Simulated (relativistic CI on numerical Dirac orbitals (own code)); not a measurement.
**Rf86+: q coefficients and field-shift factors**

Computed by Dirac-Coulomb-Breit CI, separate exchange-only KLI orbitals for each configuration, derivatives by finite differences, unscaled Slater integrals, QED left out (own radial code, finite nucleus).

CI space (outside the closed core [Ne]): 3s²3p⁶, 3s²3p⁵3d, 3s²3p⁴3d², 3s3p⁶3d, 3p⁶3d², 3s3p⁵3d², 3s²3p⁴3d4s, 3s²3p⁵4s. Levels of other configurations are missing.

With x = (α/α₀)² − 1 an excitation energy changes as ω = ω₀ + qx; K = 2q/ω₀ is the relative enhancement. Terms are leading LS components, so labels can repeat. The field-shift factor is F = δν/δ⟨r²⟩ for the transition from the lowest level.

Lowest level 3s²3p⁶ ¹S0.

```tsv
Level	ω₀ (cm⁻¹)	q (cm⁻¹)	K	F (GHz/fm²)
3s²3p⁵3d ³P°0	3105969	344200	0.222	313
3s²3p⁵3d ³P°1	3264505	350500	0.215	325
3s²3p⁵3d ³F°3	3279192	313300	0.191	332
3s²3p⁵3d ³D°2	3339222	335000	0.201	326
3s²3p⁵3d ³F°4	6226425	3.484e+06	1.12	822
3s²3p⁵3d ¹D°2	6297651	3.51e+06	1.11	790
3s²3p⁴3d² ⁵D0	6324883	721500	0.228	727
3s²3p⁵3d ³D°3	6433509	3.512e+06	1.09	803
3s²3p⁴3d² ⁵D1	6445264	727000	0.226	716
3s²3p⁴3d² ³F3	6451731	694700	0.215	733
3s²3p⁴3d² ³F2	6493942	720600	0.222	712
3s²3p⁴3d² ³G4	6503664	674400	0.207	735
3s²3p⁴3d² ³F2	6672731	732500	0.22	704
3s²3p⁵3d ¹P°1	6802900	3.546e+06	1.04	798
3s²3p⁴3d² ³P2	6861844	749000	0.218	727
3s²3p⁴3d² ³P0	7114134	787300	0.221	709
3s²3p⁴3d² ⁵F4	9358559	3.849e+06	0.822	1200
3s²3p⁴3d² ⁵G5	9394953	3.83e+06	0.815	1210
3s²3p⁴3d² ³F3	9454875	3.863e+06	0.817	1190
3s²3p⁴3d² ³P2	9464558	3.881e+06	0.82	1190
3s²3p⁴3d² ⁵D4	9520862	3.846e+06	0.808	1210
3s²3p⁴3d² ⁵P3	9540213	3.883e+06	0.814	1200
3s²3p⁴3d² ³G5	9551753	3.831e+06	0.802	1210
```

At this charge energies of transitions that change n are usually good to better than 1 %, and those within a shell (Δn = 0) to a few per cent.
